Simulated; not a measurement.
Species: Es LXXVI. Configuration: [Ar] 3d6. All-electron calculation, Dirac Kohn-Sham, PBE, spin-unpolarised, spherical densities, finite nucleus; open shells fill j = l - 1/2 first; Fermi nuclear charge, rms radius 5.85 fm (estimated from 0.836 A^(1/3) + 0.57 fm). Program: a radial shooting solver on a logarithmic mesh with Libxc functionals.

Spin-orbit splittings of the eigenvalues, e(l+1/2) - e(l-1/2), with zeta = 2 splitting/(2l+1) and mean radii in bohr:

shell  occ.  splitting (eV)  zeta (eV)  <r> j=l-1/2  <r> j=l+1/2
2p        6            5600       3733      0.04007      0.05115
3p        6            1428      951.7       0.1184       0.1362
3d        6           287.7      115.1       0.1161       0.1212
4p        0               ?          ?       0.2397       0.2640

Estimate the 4p splitting.

Answer. 534.0 eV (zeta = 356.0 eV).

The calculation behind this took 0.08 s of wall time on one thread (processor not recorded).
